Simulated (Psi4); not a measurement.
Li$_{2}$, singlet, geometry from GFN2-xTB (such geometries of metal compounds can be far from the true shape).

The Psi4 input:
```
memory 2 GB

molecule {
0 1
  Li   -0.00000000   -0.00000000   -1.14955728
  Li    0.00000000    0.00000000    1.14955728
}

set basis def2-svpd
set scf_type pk
set puream true
set d_convergence 1e-8
set dft_radial_points 99
set dft_spherical_points 590

energy('pbe0')
print_variables()
```

Question: Predict the total energy from Psi4 1.11 with PBE0/def2-SVPD.

Answer: -14.9416 Eh

Question: What is the computed number of basis functions (PBE0/def2-SVPD)?

Answer: 24

Question: What is the computed nuclear repulsion energy (PBE0/def2-SVPD)?

Answer: 2.0715 Eh
